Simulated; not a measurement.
CH$_{7}$AlBNSi (`C[N]1B[SiH2][AlH]1`). The species carries charge 0 and has multiplicity 1.

```xyz
12

C     1.8137   -0.7197    0.2269
N     0.5115   -0.1007    0.0788
B    -0.6651   -0.8091   -0.2337
Si   -2.1851    0.5615   -0.3133
Al   -0.1044    1.6235    0.2061
H     1.7521   -1.7983    0.0650
H     2.2192   -0.5446    1.2276
H     2.5287   -0.3047   -0.4896
H    -0.6512   -1.9998   -0.3999
H    -2.8294    0.7883   -1.6368
H    -3.2484    0.4588    0.7246
H     0.8584    2.8448    0.5442
```

Question: List the harmonic frequencies (cm⁻¹, unscaled) at PBE0-D4/def2-TZVP. (An estimate is asked.)

Answer: the program gave: 38, 114, 243, 270, 340, 383, 424, 472, 547, 555, 585, 640, 685, 825, 924, 1021, 1031, 1135, 1203, 1355, 1448, 1489, 1493, 1896, 2203, 2210, 2569, 3033, 3095, 3116.

Question: Is this a minimum?

Answer: Yes, all 30 modes are real.

Question: Give the ideal-gas thermochemistry at 298.15 K and 1 bar (rigid rotor, harmonic oscillator; point group Cs, symmetry number 1).

Answer: Zero-point energy 211.4 kJ/mol; H(298) − E = 233.9 kJ/mol; entropy 357.7 J/(mol·K), of which translation 166.2, rotation 113.3, vibration 78.2; G(298) − E = 127.3 kJ/mol. Modes under 100 cm⁻¹ are hindered rotations or soft bends, so the harmonic entropy is rough.

Question: Rotational constants (cm⁻¹)?

Answer: 0.19, 0.0769, 0.05639.

Wall-clock times of runs on this molecule (12 atoms): PBE0-D4/def2-TZVP relaxation, 1.7 min; PBE0-D4/def2-TZVP vibrational analysis, 3 min. They ran on 4 threads of Arm Neoverse V1. The hosts were shared with other jobs. The program was a development build.
